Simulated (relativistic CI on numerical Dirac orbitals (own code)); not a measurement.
Computed by Dirac-Coulomb-Breit CI, separate exchange-only KLI orbitals for each configuration, a model potential for QED, unscaled Slater integrals (own radial code, finite nucleus).

Configurations in the expansion (outside the closed core [Ne]): 3s2.3p6.3d4, 3s2.3p5.3d5, 3s2.3p4.3d6, 3s.3p6.3d5, 3p6.3d6, 3s2.3p6.3d3.4s, 3s.3p5.3d6, 3s2.3p6.3d3.4p, 3s2.3p6.3d3.4d, 3s2.3p4.3d5.4s, 3s2.3p5.3d4.4s, 3s2.3p6.3d3.4f, 3s2.3p6.3d2.4s2, 3s2.3p4.3d5.4p, 3s2.3p6.3d2.4s.4p, 3s2.3p5.3d4.4p, 3s2.3p6.3d2.4s.4d, 3s2.3p5.3d3.4s2, 3s2.3p6.3d2.4p2, 3s2.3p6.3d3.5s, 3s2.3p6.3d3.5p, 3s2.3p6.3d2.4p.4d, 3s2.3p5.3d3.4s.4p, 3s2.3p6.3d3.5d, 3s.3p6.3d4.4s, 3s2.3p6.3d3.5g, 3s2.3p6.3d3.6s, 3s.3p6.3d3.4s2. Levels of other configurations are missing.

At this charge energies of transitions that change n are usually good to better than 1 %, and those within a shell (Δn = 0) to a few per cent.

Outline of the computed level scheme of Og XCVII. Lowest level of each configuration: 3s2.3p6.3d4 3P_0 at 0.00 eV; 3s2.3p5.3d5 3F°_4 at 1203.57 eV.

Some strong electric-dipole decays among the lowest 45 levels: 3s2.3p5.3d5 3D°_1 → 3s2.3p6.3d4 3P_0 (1.5e+13 s⁻¹); 3s2.3p5.3d5 1F°_3 → 3s2.3p6.3d4 1D_2 (4.1e+12 s⁻¹); 3s2.3p5.3d5 3G°_5 → 3s2.3p6.3d4 1G_4 (3.4e+12 s⁻¹); 3s2.3p5.3d5 3G°_5 → 3s2.3p6.3d4 1G_4 (2.4e+12 s⁻¹); 3s2.3p5.3d5 3P°_2 → 3s2.3p6.3d4 3P_1 (2.3e+12 s⁻¹); 3s2.3p5.3d5 3D°_2 → 3s2.3p6.3d4 3P_1 (2.1e+12 s⁻¹); 3s2.3p5.3d5 1F°_3 → 3s2.3p6.3d4 1G_4 (1.2e+12 s⁻¹); 3s2.3p5.3d5 3F°_2 → 3s2.3p6.3d4 3P_1 (1.1e+12 s⁻¹).

LS names give the leading component of a level, which can be under half, so a name can repeat, a term be missing and a line seem to break the LS rules.

The run behind this took 27 s of wall time on one thread (processor not recorded).
